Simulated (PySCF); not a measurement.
Al(Cl)3(NH3) (AlCl3H3N), SMILES N.[Cl][Al]([Cl])[Cl] (of its parts, which are bonded in the computed structure), neutral, multiplicity 1.

Geometry optimised at B3LYP-D3(BJ)/def2-SVP. The isomer is the one that the SMILES or the coordinates give; other isomers of the formula were not compared.

Computed with PySCF with TDDFT-PBE/def2-SVPD.

Vertical excitations. 

```
state  energy (eV)  λ (nm)      f          main pairs
-----  -----------  ------  -----  ------------------
S1            5.65     219  0.000     HOMO→LUMO 100 %
S2            6.04     205  0.007   HOMO−2→LUMO 100 %
S3            6.04     205  0.007   HOMO−1→LUMO 100 %
S4            6.29     197  0.020    HOMO−3→LUMO 99 %
S5            6.29     197  0.020    HOMO−4→LUMO 99 %
S6            6.39     194  0.129    HOMO−5→LUMO 99 %
S7            6.86     181  0.000   HOMO→LUMO+1 100 %
S8            7.35     169  0.033  HOMO−2→LUMO+1 89 %
S9            7.35     169  0.033  HOMO−1→LUMO+1 89 %
S10           7.47     166  0.016  HOMO−3→LUMO+1 98 %
T1            5.61     221      0     HOMO→LUMO 100 %
T2            5.98     207      0   HOMO−1→LUMO 100 %
T3            5.98     207      0   HOMO−2→LUMO 100 %
T4            6.20     200      0   HOMO−5→LUMO 100 %
```
Triplets are in the Tamm–Dancoff approximation, which puts them higher than full response would, so one can lie above its singlet here.
